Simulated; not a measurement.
Species: Pa IV. Configuration: [Rn] 5f1 7s0.5 7p0.5 (fractional occupations, a model configuration).

Method: scalar-relativistic Kohn-Sham, PBEsol, spin-unpolarised, spherical densities, finite nucleus; Fermi nuclear charge, rms radius 5.6995 fm; computed with a radial shooting solver on a logarithmic mesh with Libxc functionals.

Energy parts (hartree):
total: -27182.2940
kinetic: 31782.6415
electron-nucleus: -68557.4674
Hartree: 10047.3631
exchange-correlation: -454.8313

Orbitals (lengths in bohr, moments of r in powers of bohr; r(90%) holds 90 % of the orbital's charge):
| orbital | occ. | eigenvalue (hartree) | r(90%) | <r^4> | <r> | <1/r> |
|---|---|---|---|---|---|---|
| 1s | 2 | -4148.330 | 0.0257 | 2.079e-07 | 0.01388 | 120.2 |
| 2s | 2 | -773.4009 | 0.0910 | 0.00002863 | 0.05829 | 28.32 |
| 2p | 6 | -645.6478 | 0.0885 | 0.00002575 | 0.05413 | 23.81 |
| 3s | 2 | -195.3542 | 0.221 | 0.001011 | 0.1503 | 10.45 |
| 3p | 6 | -159.7677 | 0.231 | 0.001195 | 0.1543 | 9.180 |
| 3d | 10 | -128.2413 | 0.217 | 0.0009213 | 0.1403 | 8.529 |
| 4s | 2 | -50.21243 | 0.466 | 0.02058 | 0.3261 | 4.558 |
| 4p | 6 | -38.57387 | 0.506 | 0.02844 | 0.3507 | 4.022 |
| 4d | 10 | -26.64530 | 0.539 | 0.03594 | 0.3643 | 3.633 |
| 4f | 14 | -13.93408 | 0.562 | 0.04250 | 0.3622 | 3.287 |
| 5s | 2 | -11.91353 | 0.962 | 0.3781 | 0.6818 | 2.047 |
| 5p | 6 | -8.33217 | 1.09 | 0.6220 | 0.7670 | 1.769 |
| 5d | 10 | -4.50753 | 1.31 | 1.293 | 0.9030 | 1.463 |
| 6s | 2 | -2.69837 | 2.09 | 8.425 | 1.481 | 0.8888 |
| 6p | 6 | -1.79801 | 2.53 | 17.96 | 1.778 | 0.7263 |
| 5f | 1 | -1.10573 | 2.21 | 10.45 | 1.401 | 0.9345 |
| 7s | 0.5 | -0.86675 | 4.54 | 186.4 | 3.237 | 0.3940 |
| 7p | 0.5 | -0.64428 | 5.52 | 406.7 | 3.940 | 0.3215 |

The highest occupied level is 7p at -17.532 eV. The electron density at the nucleus is 6.289e+06 e/bohr^3 (large components only). The density falls to 0.001 e/bohr^3 at r = 4.43 bohr.

The run behind this took 0.17 s of wall time on one thread (processor not recorded).
